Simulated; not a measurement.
## One elementary step

Start structure (CH$_{5}$Cl$_{2}$Ga, singlet), relaxed at PBE0-D4/def2-TZVP:

```json
{"atom": "Ga1", "x (Å)": "-0.7698", "y (Å)": "0.2746", "z (Å)": "0.4209"}
{"atom": "Cl2", "x (Å)": "-1.9042", "y (Å)": "-1.2563", "z (Å)": "1.3975"}
{"atom": "C3", "x (Å)": "-0.0288", "y (Å)": "0.0657", "z (Å)": "-1.3635"}
{"atom": "Cl4", "x (Å)": "-0.6414", "y (Å)": "2.1012", "z (Å)": "1.5303"}
{"atom": "H5", "x (Å)": "1.3822", "y (Å)": "-0.9854", "z (Å)": "1.5576"}
{"atom": "H6", "x (Å)": "1.6542", "y (Å)": "-0.2871", "z (Å)": "1.5766"}
{"atom": "H7", "x (Å)": "0.8480", "y (Å)": "0.7020", "z (Å)": "-1.4821"}
{"atom": "H8", "x (Å)": "-0.7788", "y (Å)": "0.3618", "z (Å)": "-2.0997"}
{"atom": "H9", "x (Å)": "0.2386", "y (Å)": "-0.9765", "z (Å)": "-1.5376"}
```

The step: CH₃Cl₂Ga ([CH3][Ga]([Cl])[Cl]) + H₂ → CH₄ClGa ([CH3][GaH][Cl]) + HCl; bonds formed: Ga1–H6, Cl2–H5; bonds broken: Ga1–Cl2, H5–H6. Computed with an electronic-structure code (basis: def2-TZVPP and def2-QZVPP); correlated methods freeze the cores. Filled d shells of the heavier atoms are correlated. The def2 sets are not built for correlating such inner shells, so the correlated values are less sure here. Extrapolation: Hartree–Fock as exp(−7.88 √X), correlation as X^−2.97. Energies below are by CCSD(T) at an estimated basis limit (MP2 extrapolated from triple and quadruple zeta, plus CCSD(T) − MP2 in triple zeta).

Q: What are the electronic barrier and the energy of the step, from the start structure to the end structure? (To be estimated.)

A: The calculation gives: Barrier 1.472 eV; step energy 0.883 eV (uphill); reverse barrier, their difference, 0.589 eV. Barrier and step energy count from the start structure, the reverse barrier from the end structure.

The saddle point: One imaginary mode of 823i cm⁻¹.
```
   pair  start (Å)  saddle (Å)  end (Å)
 Ga1–H6       2.74        1.69     1.56
 Cl2–H5       3.30        1.50     1.30
Ga1–Cl2       2.14        2.51     2.78
  H5–H6       0.75        1.14     3.44
```

Zero-point energy (harmonic, PBE0-D4): ZPE is 1.375 eV at the start and 1.391 eV at the saddle, so the barrier goes from 1.472 to 1.487 eV.

T1 diagnostic: at most 0.012.

Labels in which every atom is bracketed show which atoms are joined, not bond orders.

For scale, one of the runs: CCSD(T)/def2-TZVPP, 233 basis functions, launched by `dft run in.yaml --threads 8 --pin off --events-out ev --progress --plain --max-ram 19148MiB`. The run took 81 s on 8 CPU threads of an Arm Neoverse V1 (shared host), with 3.9 GiB of host memory at its peak.
